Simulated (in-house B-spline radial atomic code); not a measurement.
Inner levels of tennessine as electrons are removed. A shift is the extra binding of the orbital against the neutral atom ([Rn] 5f14 6d10 7s2 7p5). Computed with a B-spline radial code for spherical atoms: non-relativistic Hartree-Fock, average of the configuration, point nuclei.

For ions that NIST doesn't list, the configuration is carried over from the isoelectronic series.

This level leaves out relativity, spin-orbit splitting included, which matters for heavy ions.

```json
{"ion": "Ts73+", "configuration": "[Kr] 4d8", "shift of 4s (eV)": "3741.42", "shift of 3s (eV)": "4287.55", "shift of 2s (eV)": "4480.98", "radius of 4s (bohr)": "0.24781", "radius of 3s (bohr)": "0.12881", "radius of 2s (bohr)": "0.05349", "Σ<r²> (bohr²)": "1.3092", "change of density at nucleus (bohr⁻³)": "-231.73"}
{"ion": "Ts74+", "configuration": "[Kr] 4d7", "shift of 4s (eV)": "?", "shift of 3s (eV)": "?", "shift of 2s (eV)": "?", "radius of 4s (bohr)": "?", "radius of 3s (bohr)": "?", "radius of 2s (bohr)": "?", "Σ<r²> (bohr²)": "?", "change of density at nucleus (bohr⁻³)": "?"}
{"ion": "Ts75+", "configuration": "[Kr] 4d6", "shift of 4s (eV)": "3930.75", "shift of 3s (eV)": "4529.01", "shift of 2s (eV)": "4754.99", "radius of 4s (bohr)": "0.24639", "radius of 3s (bohr)": "0.12858", "radius of 2s (bohr)": "0.053475", "Σ<r²> (bohr²)": "1.1751", "change of density at nucleus (bohr⁻³)": "94.6"}
{"ion": "Ts76+", "configuration": "[Kr] 4d5", "shift of 4s (eV)": "4026.16", "shift of 3s (eV)": "4650.87", "shift of 2s (eV)": "4893.53", "radius of 4s (bohr)": "0.24569", "radius of 3s (bohr)": "0.12847", "radius of 2s (bohr)": "0.053467", "Σ<r²> (bohr²)": "1.1095", "change of density at nucleus (bohr⁻³)": "260.58"}
{"ion": "Ts77+", "configuration": "[Kr] 4d4", "shift of 4s (eV)": "4122.06", "shift of 3s (eV)": "4773.47", "shift of 2s (eV)": "5033.09", "radius of 4s (bohr)": "0.24499", "radius of 3s (bohr)": "0.12835", "radius of 2s (bohr)": "0.053459", "Σ<r²> (bohr²)": "1.0448", "change of density at nucleus (bohr⁻³)": "428.44"}
{"ion": "Ts78+", "configuration": "[Kr] 4d3", "shift of 4s (eV)": "4218.47", "shift of 3s (eV)": "4896.81", "shift of 2s (eV)": "5173.68", "radius of 4s (bohr)": "0.2443", "radius of 3s (bohr)": "0.12824", "radius of 2s (bohr)": "0.053451", "Σ<r²> (bohr²)": "0.98108", "change of density at nucleus (bohr⁻³)": "598.19"}
{"ion": "Ts79+", "configuration": "[Kr] 4d2", "shift of 4s (eV)": "?", "shift of 3s (eV)": "?", "shift of 2s (eV)": "?", "radius of 4s (bohr)": "?", "radius of 3s (bohr)": "?", "radius of 2s (bohr)": "?", "Σ<r²> (bohr²)": "?", "change of density at nucleus (bohr⁻³)": "?"}
{"ion": "Ts80+", "configuration": "[Kr] 4d1", "shift of 4s (eV)": "4412.75", "shift of 3s (eV)": "5145.71", "shift of 2s (eV)": "5457.91", "radius of 4s (bohr)": "0.24292", "radius of 3s (bohr)": "0.128", "radius of 2s (bohr)": "0.053434", "Σ<r²> (bohr²)": "0.85638", "change of density at nucleus (bohr⁻³)": "943.36"}
{"ion": "Ts81+", "configuration": "[Ar] 3d10 4s2 4p6", "shift of 4s (eV)": "4510.64", "shift of 3s (eV)": "5271.27", "shift of 2s (eV)": "5601.55", "radius of 4s (bohr)": "0.24223", "radius of 3s (bohr)": "0.12788", "radius of 2s (bohr)": "0.053426", "Σ<r²> (bohr²)": "0.79537", "change of density at nucleus (bohr⁻³)": "1118.75"}
{"ion": "Ts82+", "configuration": "[Ar] 3d10 4s2 4p5", "shift of 4s (eV)": "?", "shift of 3s (eV)": "?", "shift of 2s (eV)": "?", "radius of 4s (bohr)": "?", "radius of 3s (bohr)": "?", "radius of 2s (bohr)": "?", "Σ<r²> (bohr²)": "?", "change of density at nucleus (bohr⁻³)": "?"}
{"ion": "Ts83+", "configuration": "[Ar] 3d10 4s2 4p4", "shift of 4s (eV)": "4689.56", "shift of 3s (eV)": "5511.94", "shift of 2s (eV)": "5875.56", "radius of 4s (bohr)": "0.24109", "radius of 3s (bohr)": "0.12768", "radius of 2s (bohr)": "0.053406", "Σ<r²> (bohr²)": "0.66341", "change of density at nucleus (bohr⁻³)": "1484.24"}
```

(1) Fill in the row of Ts74+.

(2) Fill in the row of Ts79+.

(3) Fill in the row of Ts82+.

## Answers

(1) shift of 4s (eV): 3835.83; shift of 3s (eV): 4407.91; shift of 2s (eV): 4617.47; radius of 4s (bohr): 0.2471; radius of 3s (bohr): 0.1287; radius of 2s (bohr): 0.053483; Σ<r²> (bohr²): 1.2416; change of density at nucleus (bohr⁻³): -69.51.

(2) shift of 4s (eV): 4315.36; shift of 3s (eV): 5020.89; shift of 2s (eV): 5315.28; radius of 4s (bohr): 0.24361; radius of 3s (bohr): 0.12812; radius of 2s (bohr): 0.053443; Σ<r²> (bohr²): 0.91827; change of density at nucleus (bohr⁻³): 769.83.

(3) shift of 4s (eV): 4599.91; shift of 3s (eV): 5391.32; shift of 2s (eV): 5738.17; radius of 4s (bohr): 0.24166; radius of 3s (bohr): 0.12778; radius of 2s (bohr): 0.053416; Σ<r²> (bohr²): 0.72902; change of density at nucleus (bohr⁻³): 1300.66.

Cost: 12 timed runs behind this took 0.04 to 0.22 s of wall time each (median 0.07 s), on one thread (processor not recorded).
